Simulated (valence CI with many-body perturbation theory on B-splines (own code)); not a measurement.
# E1 line list for Db LXXV

Level of theory: configuration interaction combined with many-body perturbation theory (CI+MBPT): three valence electrons over a frozen Dirac-Fock core [Ar] 3d10, a basis of 11 s, 11 p, 10 d, 8 f, 5 g, 2 h functions for each j, with the one-electron correlation potential Σ1 (screened to all orders), the two-electron term Σ2, the three-electron term Σ3, Breit, model QED; selected single and double excitations, second order for the rest, scaled by the run's own slope (own B-spline code, finite nucleus).

No measured spectrum was set against this ion. As an estimate, large intervals hold to a few tenths of a per cent, small ones and those within an open d or f shell to about a per cent.

Lines 1 to 50 of 568 in falling wavelength, among levels below 21438 × 10³ cm⁻¹, chosen from the strongest by gf and those to the six lowest levels. Wavelengths and rates use the calculated energies. Electric multipoles are in the length gauge with retardation, E1 and E2 with the static RPA response of the core. Weak lines are less certain than strong ones. Lines between different terms over intervals too small for the method are left out, as are lines whose strength nearly cancels. Where a level lies close to another of its J and parity, the split of strength between their lines is uncertain. The highest levels of a list are the least certain.

Levels are named by their leading jj configuration (3d3/2^4 stands for four electrons in 3d with j = 3/2), which in mixed levels can hold well under half, so a name can repeat and another be missing. Letters in brackets count levels of one name in rising energy.

| λ vac (Å) | Upper | Lower | A (s⁻¹) | S (a.u.) |
| --- | --- | --- | --- | --- |
| 75.01 | (4s 4p1/2 4p3/2) J=3/2 [a] | (4s^2 4p3/2) J=3/2 | 7.45e+09 | 6.21e-03 |
| 71.65 | (4p1/2 4d3/2 4f5/2) J=9/2 | (4s 4d3/2 4f5/2) J=7/2 [a] | 5.10e+10 | 9.26e-02 |
| 70.77 | (4p1/2 4p3/2 4d5/2) J=7/2 [b] | (4s 4p3/2 4d5/2) J=5/2 [b] | 3.71e+10 | 5.20e-02 |
| 70.64 | (4p1/2 4p3/2 4f7/2) J=11/2 | (4s 4p3/2 4f7/2) J=9/2 [b] | 4.83e+10 | 1.01e-01 |
| 69.85 | (4s 4p1/2 4f5/2) J=7/2 | (4s^2 4f5/2) J=5/2 | 5.63e+10 | 7.58e-02 |
| 69.69 | (4p1/2 4d5/2^2) J=9/2 | (4s 4d5/2^2) J=7/2 | 4.85e+10 | 8.10e-02 |
| 69.64 | (4p1/2 4p3/2 4f7/2) J=9/2 [b] | (4s 4p3/2 4f7/2) J=7/2 [c] | 4.01e+10 | 6.69e-02 |
| 69.32 | (4s 4p1/2 4d5/2) J=7/2 | (4s^2 4d5/2) J=5/2 | 5.15e+10 | 6.78e-02 |
| 68.85 | (4s 4p1/2 4p3/2) J=5/2 | (4s^2 4p3/2) J=3/2 | 4.56e+10 | 4.41e-02 |
| 68.69 | (4s 4p1/2 4f7/2) J=9/2 | (4s^2 4f7/2) J=7/2 | 6.93e+10 | 1.11e-01 |
| 67.21 | (4s 4p1/2 4f7/2) J=7/2 [b] | (4s^2 4f7/2) J=7/2 | 5.33e+10 | 6.39e-02 |
| 66.27 | (4s 4p1/2 4f7/2) J=5/2 | (4s^2 4f7/2) J=7/2 | 6.52e+10 | 5.62e-02 |
| 65.89 | (4p1/2 4p3/2 4d3/2) J=7/2 | (4s 4p3/2 4d3/2) J=7/2 | 4.29e+10 | 4.84e-02 |
| 65.80 | (4p1/2^2 4p3/2) J=3/2 | (4s 4p1/2 4p3/2) J=3/2 [b] | 4.88e+10 | 2.75e-02 |
| 65.42 | (4s 4p1/2^2) J=1/2 | (4s^2 4p1/2) J=1/2 | 1.06e+11 | 2.94e-02 |
| 65.02 | (4p1/2 4p3/2 4f5/2) J=9/2 | (4s 4d3/2 4d5/2) J=9/2 | 4.10e+10 | 5.56e-02 |
| 64.23 | (4p1/2^2 4d5/2) J=5/2 | (4s 4p1/2 4d5/2) J=5/2 [b] | 6.54e+10 | 5.13e-02 |
| 64.00 | (4p1/2 4p3/2 4f7/2) J=7/2 [b] | (4s 4p3/2 4f7/2) J=5/2 [a] | 5.88e+10 | 6.09e-02 |
| 63.85 | (4p1/2^2 4f5/2) J=5/2 | (4s 4p1/2 4f5/2) J=5/2 [b] | 7.75e+10 | 5.97e-02 |
| 63.63 | (4p1/2^2 4f7/2) J=7/2 | (4s 4p1/2 4f7/2) J=5/2 | 9.21e+10 | 9.37e-02 |
| 63.33 | (4p1/2 4d5/2^2) J=7/2 | (4s 4d5/2^2) J=9/2 | 8.67e+10 | 8.69e-02 |
| 62.95 | (4p1/2 4p3/2 4f7/2) J=5/2 [b] | (4s 4p3/2 4f7/2) J=3/2 | 8.82e+10 | 6.52e-02 |
| 62.79 | (4p1/2^2 4f7/2) J=7/2 | (4s 4p1/2 4f7/2) J=7/2 [b] | 9.06e+10 | 8.85e-02 |
| 62.79 | (4p1/2 4d5/2^2) J=9/2 | (4s 4d5/2^2) J=9/2 | 4.93e+10 | 6.03e-02 |
| 62.75 | (4p1/2 4p3/2 4d5/2) J=3/2 [a] | (4s 4p3/2 4d5/2) J=5/2 [a] | 9.46e+10 | 4.62e-02 |
| 62.49 | (4s 4p1/2 4p3/2) J=3/2 [b] | (4s^2 4p3/2) J=3/2 | 7.02e+10 | 3.38e-02 |
| 61.91 | (4p1/2 4p3/2 4f7/2) J=7/2 [a] | (4s 4p3/2 4f7/2) J=9/2 [a] | 8.75e+10 | 8.19e-02 |
| 61.65 | (4p1/2 4d3/2 4f5/2) J=7/2 [b] | (4s 4d3/2 4f5/2) J=9/2 | 7.88e+10 | 7.29e-02 |
| 61.57 | (4s 4p1/2 4p3/2) J=1/2 | (4s^2 4p3/2) J=3/2 | 7.75e+10 | 1.79e-02 |
| 61.55 | (4p1/2^2 4f7/2) J=7/2 | (4s 4p1/2 4f7/2) J=9/2 | 1.32e+11 | 1.21e-01 |
| 61.36 | (4p1/2^2 4d3/2) J=3/2 | (4s 4p1/2 4d3/2) J=5/2 | 1.49e+11 | 6.80e-02 |
| 61.31 | (4p1/2 4p3/2 4f7/2) J=9/2 [b] | (4s 4p3/2 4f7/2) J=9/2 [a] | 5.43e+10 | 6.18e-02 |
| 61.26 | (4p1/2^2 4f5/2) J=5/2 | (4s 4p1/2 4f5/2) J=7/2 | 1.34e+11 | 9.15e-02 |
| 61.23 | (4p1/2 4d3/2 4d5/2) J=7/2 [b] | (4s 4p3/2 4f5/2) J=9/2 | 8.75e+10 | 7.93e-02 |
| 61.22 | (4p1/2^2 4d5/2) J=5/2 | (4s 4p1/2 4d5/2) J=7/2 | 1.35e+11 | 9.16e-02 |
| 61.17 | (4p1/2 4p3/2 4f7/2) J=9/2 [a] | (4s 4p3/2 4f7/2) J=11/2 | 1.06e+11 | 1.19e-01 |
| 61.11 | (4p1/2 4p3/2 4f5/2) J=7/2 [b] | (4s 4d3/2 4d5/2) J=9/2 | 1.03e+11 | 9.30e-02 |
| 60.40 | (4p1/2 4p3/2 4d5/2) J=7/2 [a] | (4s 4p3/2 4d5/2) J=9/2 | 1.09e+11 | 9.48e-02 |
| 59.99 | (4p1/2 4p3/2 4f7/2) J=11/2 | (4s 4p3/2 4f7/2) J=11/2 | 6.80e+10 | 8.69e-02 |
| 59.96 | (4p1/2^2 4p3/2) J=3/2 | (4s 4p1/2 4p3/2) J=5/2 | 1.56e+11 | 6.62e-02 |
| 59.89 | (4p1/2 4p3/2^2) J=3/2 | (4s 4p3/2^2) J=5/2 | 1.14e+11 | 4.84e-02 |
| 59.57 | (4p1/2 4p3/2^2) J=5/2 | (4s 4p3/2^2) J=5/2 | 7.17e+10 | 4.49e-02 |
| 58.96 | (4p1/2 4p3/2 4d5/2) J=9/2 | (4s 4p3/2 4d5/2) J=9/2 | 7.01e+10 | 7.09e-02 |
| 58.89 | (4p1/2 4p3/2 4d3/2) J=5/2 [b] | (4s 4p3/2 4d3/2) J=7/2 | 1.19e+11 | 7.18e-02 |
| 55.96 | (4p1/2^2 4p3/2) J=3/2 | (4s 4p1/2 4p3/2) J=3/2 [a] | 4.09e+10 | 1.41e-02 |
| 53.33 | (4s 4p1/2 4d3/2) J=3/2 [a] | (4s 4p1/2 4p3/2) J=3/2 [b] | 4.98e+10 | 1.49e-02 |
| 50.23 | (4s 4p1/2 4d3/2) J=5/2 | (4s 4p1/2 4p3/2) J=3/2 [b] | 1.42e+10 | 5.33e-03 |
| 49.43 | (4s 4p1/2 4d3/2) J=3/2 [a] | (4s 4p1/2 4p3/2) J=5/2 | 1.72e+10 | 4.10e-03 |
| 47.56 | (4p1/2 4d3/2 4d5/2) J=9/2 | (4p1/2 4p3/2 4d5/2) J=9/2 | 9.84e+10 | 5.23e-02 |
| 46.76 | (4p1/2 4d3/2 4f5/2) J=9/2 | (4p1/2 4d3/2 4d5/2) J=9/2 | 7.52e+10 | 3.79e-02 |

The calculation behind this took 1.7 min of wall time on one thread of AMD EPYC 7R43 (Zen 3). The host was shared with other jobs, which can slow a run.
